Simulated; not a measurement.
All-electron atom: Tl3+ in [Xe] 4f14 5d10 (the NIST ground configuration). Method: non-relativistic Kohn-Sham, TPSS, spin-polarised, spherical densities, point nucleus; meta-GGA in the generalised Kohn-Sham scheme; relativity is left out, which matters for an element this heavy; computed with a radial shooting solver on a logarithmic mesh with Libxc functionals.

Unscreened Slater integrals over Kohn-Sham orbitals (cm^-1). They are taken over the spin-up orbitals. Empty in this configuration: 6s.

\begin{tabular}{lr}
integral & value \\ \hline
F0(5d,5d) & 150010 \\
F2(5d,5d) & 78596 \\
F4(5d,5d) & 52457 \\
F0(5d,5p) & 165580 \\
F2(5d,5p) & 85123 \\
G1(5d,5p) & 105960 \\
G3(5d,5p) & 65929 \\
F0(5d,5s) & 169890 \\
G2(5d,5s) & 78387 \\
F0(5d,4f) & 193660 \\
F2(5d,4f) & 45509 \\
F4(5d,4f) & 21095 \\
G1(5d,4f) & 13391 \\
G3(5d,4f) & 13307 \\
G5(5d,4f) & 10853 \\
F0(5d,6s) & 97201 \\
G2(5d,6s) & 15487 \\
F0(5p,5p) & 187850 \\
F2(5p,5p) & 101620 \\
F0(5p,5s) & 194500 \\
G1(5p,5s) & 134920 \\
F0(5p,4f) & 233850 \\
F2(5p,4f) & 67770 \\
G2(5p,4f) & 21979 \\
G4(5p,4f) & 19489 \\
F0(5p,6s) & 100340 \\
G1(5p,6s) & 6860.7 \\
F0(5s,5s) & 202050 \\
F0(5s,4f) & 248310 \\
G3(5s,4f) & 24514 \\
F0(5s,6s) & 101160 \\
G0(5s,6s) & 4516.0 \\
F0(4f,4f) & 437720 \\
F2(4f,4f) & 220560 \\
F4(4f,4f) & 141180 \\
F6(4f,4f) & 102420 \\
F0(4f,6s) & 106860 \\
G3(4f,6s) & 2691.8 \\
F0(6s,6s) & 81234 \\
\end{tabular}

Time and hardware: the run behind this took 0.2 s (wall time) on one thread (processor not recorded).
